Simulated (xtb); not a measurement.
A geometry relaxed with GFN2-xTB (xtb), charge 0, multiplicity 3:

```xyz
6

C     -0.6020     0.0415     0.0454
Si     1.1258    -0.5863     0.5757
F      2.2695     0.0520    -0.4418
H     -0.8029    -0.2644    -0.9768
H     -1.3621    -0.3682     0.6974
H     -0.6284     1.1255     0.1001
```

### Question
Write the SMILES and the bond lengths and angles.

### Answer
`C[Si]F`
Bonded distances (Å): C1–Si2 1.913, C1–H4 1.086, C1–H5 1.082, C1–H6 1.086, Si2–F3 1.659. Bond angles (°): Si2–C1–H4 109.6, Si2–C1–H5 110.1, Si2–C1–H6 109.6, H4–C1–H5 109.3, H4–C1–H6 108.9, H5–C1–H6 109.3, C1–Si2–F3 109.1.
